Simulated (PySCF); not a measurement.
A species of formula C7H10 has this rotational fingerprint, computed with PBE0/pcSseg-1 in PySCF (dipole) on a GFN2-xTB geometry, gas phase:

```
Rotational constants : A = 7089, B = 1148, C = 1052 MHz
Dipole components    : |μa| = 0.14 D, |μb| = 0.52 D, |μc| = 0.05 D
Inertial defect      : -31.04 u·Å²
κ                    : -0.97
```

Question: Which candidate fits, each taken in the one conformer that was computed?
A. `[CH2:1]=[CH:2][CH2:3][C:4](=[CH2:5])[CH:6]=[CH2:7]` with C1–C2–C3–C4 -135°, C2–C3–C4–C5 -108°, C3–C4–C6–C7 0°
B. `[CH:1]#[C:2][CH2:3][CH2:4][CH2:5][CH:6]=[CH2:7]` with C2–C3–C4–C5 64°, C3–C4–C5–C6 -179°, C4–C5–C6–C7 -116°

Answer: B. It is C#CCCCC=C, a near-prolate asymmetric top, point group C1. The candidates at the same level (rigid rotor, commonest isotopes):

```csv
SMILES,A (MHz),B (MHz),C (MHz),μa (D),μb (D),μc (D),Δ (u·Å²),point group,rotor
C=CCC(=C)C=C,3688,2107,1459,0.01,0.13,0.04,-30.52,C1,asymmetric top
C#CCCCC=C,7089,1148,1052,0.14,0.52,0.05,-31.04,C1,near-prolate asymmetric top
```

`C=CCC(=C)C=C` has B 84 % too high. No structure here is proved a minimum.

Run times: of two timed runs behind this (PBE0/pcSseg-1 NMR shielding; inputs of 17 atoms), the shorter took 19 s of wall time and the longer 42 s, on one thread of Intel Xeon at 2.7 GHz (where recorded). Some hosts were shared with other jobs, which can slow a run.
